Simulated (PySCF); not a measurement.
Isomers of C4H9F3Si2. Method: PBE0-D3(BJ)/def2-SVP geometry optimisation, gas phase in PySCF 2.14.0. Energies are electronic, without zero-point or thermal terms, for one conformer each. No frequencies were run at this level. Point groups hold within 0.08 Å.

Problem. Order them by energy at this level, lowest first, and give relative energies in kJ/mol.
A. `[F:1][C:2]([F:3])([F:4])[SiH2:5][SiH2:6][CH:7]1[CH2:8][CH2:9]1` with C2–Si5–Si6–C7 -179°, Si5–Si6–C7–C8 -80°
B. `[F:1][C:2]([F:3])([F:4])[Si@H:5]1[CH2:6][CH2:7][CH2:8][SiH2:9]1` with C2–Si5–C6–C7 136°, Si5–C6–C7–C8 -49°, C6–C7–C8–Si9 54°, C7–C8–Si9–Si5 -30°
C. `[F:1][C:2]([F:3])([F:4])[CH:5]1[CH2:6][SiH2:7][SiH2:8][CH2:9]1` with C2–C5–C6–Si7 -78°, C5–C6–Si7–Si8 -25°, C6–Si7–Si8–C9 1°, Si7–Si8–C9–C5 23°

Solution. C (0.0), B (35.7), A (155.1).

As drawn, the highest has a three-membered ring, which the lowest lacks.

```csv
SMILES,E (Eh),E rel (kJ/mol),dipole (D),point group,"A, B, C (MHz)"
FC(F)(F)C1C[SiH2][SiH2]C1,-1035.16385,0.0,2.07,–,"1803, 944.8, 805.8"
FC(F)(F)[Si@H]1CCC[SiH2]1,-1035.15027,35.7,2.72,C1,"1938, 771.2, 672.6"
FC(F)(F)[SiH2][SiH2]C1CC1,-1035.10478,155.1,3.27,C1,"3002, 456.3, 441.8"
```

Problem. How do the relative energies change in single points at B97-2/pcSseg-1 (no added dispersion term) on the same geometries?

Solution. 
```csv
SMILES,PBE0-D3(BJ)/def2-SVP (kJ/mol),B97-2/pcSseg-1 (kJ/mol),shift
FC(F)(F)C1C[SiH2][SiH2]C1,0.0,0.0,0.0
FC(F)(F)[Si@H]1CCC[SiH2]1,35.7,13.8,-21.9
FC(F)(F)[SiH2][SiH2]C1CC1,155.1,116.3,-38.8
```

Each column counts from its own lowest isomer. The order is unchanged; the largest shift is 38.8 kJ/mol.

Wall times with 18 atoms in the input: B97-2/pcSseg-1 NMR shielding (3 runs), 27 to 80 s each; PBE0-D3(BJ)/def2-SVP geometry optimisation (3 runs), 2.3 to 8 min each. They ran on one thread of Arm Neoverse V2 or Intel Xeon at 2.5 GHz. This isn't a like-for-like benchmark. The hosts were shared, so the times are rough.
